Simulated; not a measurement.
Species: the thorium ion Th2+. Configuration: [Rn] 5f1 6d1 (the NIST ground configuration). Method: scalar-relativistic Kohn-Sham, SCAN, spin-polarised, spherical densities, finite nucleus; open shells are filled with parallel spins first (spin-orbit coupling, left out, can overturn this in heavy ions); meta-GGA in the generalised Kohn-Sham scheme; Fermi nuclear charge, rms radius 5.7848 fm; computed with a radial shooting solver on a logarithmic mesh with Libxc functionals.

Local quantities along the radius. ELF = 1/(1 + alpha^2) is the electron localisation function; alpha = (tau - tau_W)/tau_unif compares the Pauli kinetic energy density with that of the uniform gas (summed over spins); s = |grad rho|/(2 (3 pi^2)^(1/3) rho^(4/3)) is the reduced gradient; r v_xc is r times the local exchange-correlation potential of spin up (hartree bohr, multiplicative part alone); 4 pi r^2 rho is in e/bohr. tau is taken from the large components.

r (bohr)     ELF    alpha       s    r v_xc  4 pi r^2 rho
0.0007631  1.000  0.01942   1.066   -0.1506         13.62
0.0008884  1.000  0.02044  0.9847   -0.1628         16.77
0.001034   1.000  0.02167  0.9136   -0.1768         20.56
0.001204   0.999  0.02318  0.8523   -0.1928         25.09
0.001413   0.999  0.02515  0.7975   -0.2118         30.76
0.001645   0.999  0.02749  0.7540   -0.2320         37.10
0.001915   0.999  0.03043  0.7181   -0.2544         44.43
0.002247   0.999  0.03440  0.6881   -0.2804         53.23
0.002616   0.998  0.03930  0.6666   -0.3075         62.57
0.003046   0.998  0.04575  0.6515   -0.3368         72.75
0.003545   0.997  0.05438  0.6428   -0.3682         83.49
0.004161   0.996  0.06694  0.6403   -0.4033         94.99
0.004844   0.993  0.08381  0.6443   -0.4386         105.5
0.005639   0.988   0.1081  0.6545   -0.4757         114.9
0.006617   0.979   0.1463  0.6714   -0.5173         122.8
0.007703   0.961   0.2019  0.6925   -0.5616         127.6
0.008968   0.923   0.2878  0.7160   -0.6167         129.2
0.01044    0.849   0.4211  0.7364   -0.6950         127.6
0.01225    0.713   0.6342  0.7433   -0.7235         123.2
0.01426    0.546   0.9128  0.7178   -0.1120         118.0
0.0166     0.404    1.214  0.6467   -0.8760         114.2
0.01949    0.337    1.402  0.5218   -0.6703         114.5
0.02268    0.360    1.334  0.3937   -0.6730         121.0
0.02641    0.459    1.086  0.3061   -0.6203         133.8
0.03074    0.595   0.8244  0.2804    -1.113         150.6
0.03608    0.706   0.6451  0.3082    -1.028         167.2
0.042      0.744   0.5860  0.3646    -1.101         175.4
0.04889    0.708   0.6421  0.4294    -1.172         172.5
0.05738    0.577   0.8559  0.4746   -0.4237         159.1
0.0668     0.417    1.182  0.4474    -1.260         144.6
0.07776    0.350    1.364  0.3348    -1.094         138.6
0.09053    0.424    1.166  0.2244   -0.9129         145.9
0.1062     0.595   0.8256  0.2110    -1.553         161.5
0.1237     0.700   0.6551  0.2841    -1.561         168.3
0.144      0.682   0.6828  0.3907    -1.582         155.8
0.169      0.500    1.000  0.4682    -1.194         127.2
0.1967     0.318    1.465  0.3898    -1.328         105.0
0.229      0.347    1.370  0.2035    -1.412         102.2
0.2666     0.555   0.8946  0.1550    -1.634         113.7
0.3128     0.706   0.6453  0.2519    -1.889         119.4
0.3642     0.699   0.6565  0.3912    -1.890         104.6
0.424      0.550   0.9045  0.5239   -0.9470         76.75
0.4975     0.349    1.367  0.5369    -1.527         51.74
0.5792     0.343    1.385  0.3929    -1.444         40.45
0.6743     0.525   0.9505  0.3232    -1.314         36.69
0.785      0.662   0.7151  0.4045    -1.656         32.62
0.9212     0.595   0.8243  0.5459   -0.9653         24.96
1.072      0.427    1.158  0.6192    -1.601         17.51
1.248      0.357    1.341  0.5868    -1.336         12.56
1.465      0.434    1.143  0.5269   -0.9643         9.704
1.706      0.603   0.8118  0.5652    -1.435         7.828
1.986      0.676   0.6925  0.7272    -1.182         5.829
2.312      0.592   0.8294  0.9766    -1.241         3.770
2.713      0.410    1.200   1.356    -1.157         2.033
3.158      0.195    2.030   1.860   -0.6455        0.9779
3.676      0.077    3.474   2.528   -0.5900        0.4226
4.314      0.028    5.851   3.550   -0.4736        0.1603
5.022      0.010    9.814   5.233   -0.3676       0.05752
5.847      0.003    18.52   8.496   -0.2636       0.01746
6.807      0.001    42.05   15.30   -0.1664      0.004151
7.988      0.000    127.1   31.99  -0.08520     0.0006536

On this mesh the ELF has minima near r = 0.019, 0.078, 0.20, 0.58, 1.2 bohr, which separate the shells, and maxima near 0.042 (0.74), 0.12 (0.70), 0.31 (0.71), 0.78 (0.66), 2.0 (0.68).

Cost: the calculation behind this took 0.37 s on one thread of AMD EPYC 7R43. The host was shared, so the time is rough.
